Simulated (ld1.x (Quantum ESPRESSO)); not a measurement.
## Transferability test, RRKJ potential for gold

ld1.x (Quantum ESPRESSO) 7.5 input, shortened:

```
&input
   title='Au', zed=79., rel=1, dft='PZ', iswitch=3,
   config='[Xe] 4f14 5d10 6s1 6p0'
 /
 &inputp
   pseudotype=2, tm=.false., rho0=0.001, lloc=0,
   nlcc=.true., new_core_ps=.true., rcore=0.45
 /
4
5P  2  1   6.00   0.00  1.85  1.85  0.0
5D  3  2  10.00   0.00  1.65  1.65  0.0
4F  4  3  14.00   0.00  0.95  0.95  0.0
5S  1  0   2.00   0.00  1.35  1.35  0.0
 &test
   configts(1)='4f14 5s2 5p6 5d10 6s1 6p0'
 /
```

Occupied shells without a wave of their own: 6s. They enter only through the test configuration that unscreens the potential, and ld1.x also counts them in the model core charge.

Energies are relative to the spin-unpolarised reference configuration 4f14 5s2 5p6 5d10 6s1 6p0; without spin polarisation the order of configurations can differ from experiment. Spin-polarised rows fill each open shell by Hund’s rule, majority spin first.

ld1.x takes every shell without a wave as core, so the model core holds the 6s electrons as well and exchange and correlation see them twice. This cancels in the reference configuration, but the file is broken for other ones, and its errors say nothing about a proper core correction.

```tsv
valence configuration	charge	ΔE all-electron (eV)	error AE − PS (meV)
4f14 5s2 5p6 5d10 6s0 6p0	+1	9.774	-1814
4f14 5s2 5p6 5d9 6s0 6p0	+2	31.275	-2548
4f14 5s2 5p6 5d8 6s0 6p0	+3	65.442	-3415
4f13 5s2 5p6 5d10 6s1 6p0	+1	93.125	+625
4f14 5s2 5p6 5d9 6s1 6p0	+1	12.374	-70
4f14 5s2 5p5 5d10 6s1 6p0	+1	66.401	-189
4f14 5s1 5p6 5d10 6s1 6p0	+1	115.675	-225
4f14 5s2 5p6 5d10 6s1 6p0 (spin-polarised)	0	-0.134	-20
4f14 5s2 5p6 5d9 6s0 6p0 (spin-polarised)	+2	31.134	-2546
```

Levels in the configuration 4f14 5s2 5p6 5d9 6s1 6p0:

```csv
level,all-electron (eV),pseudo (eV)
4f,-93.448,-93.394
5s,-120.539,-120.596
5p,-71.683,-71.768
5d,-17.931,-18.055
6s,-14.730,-16.763
```

These tests converged, but a pseudo level misses the all-electron one widely, so the file describes the atom poorly there or has found another state: 4f14 5s2 5p6 5d10 6s0 6p0: empty 6s by 2.2 eV; 4f14 5s2 5p6 5d9 6s0 6p0: empty 6s by 2.9 eV (a node warning on the way); 4f14 5s2 5p6 5d8 6s0 6p0: empty 6s by 3.7 eV; 4f13 5s2 5p6 5d10 6s1 6p0: 6s by 2.6 eV; 4f14 5s2 5p6 5d9 6s1 6p0: 6s by 2.0 eV; 4f14 5s2 5p5 5d10 6s1 6p0: 6s by 2.2 eV; 4f14 5s1 5p6 5d10 6s1 6p0: 6s by 2.3 eV.

The potential misses its own reference levels by up to 1.4 eV, so it is not fit for use.

Run time: the run behind this took 4.1 s on one thread (processor not recorded).
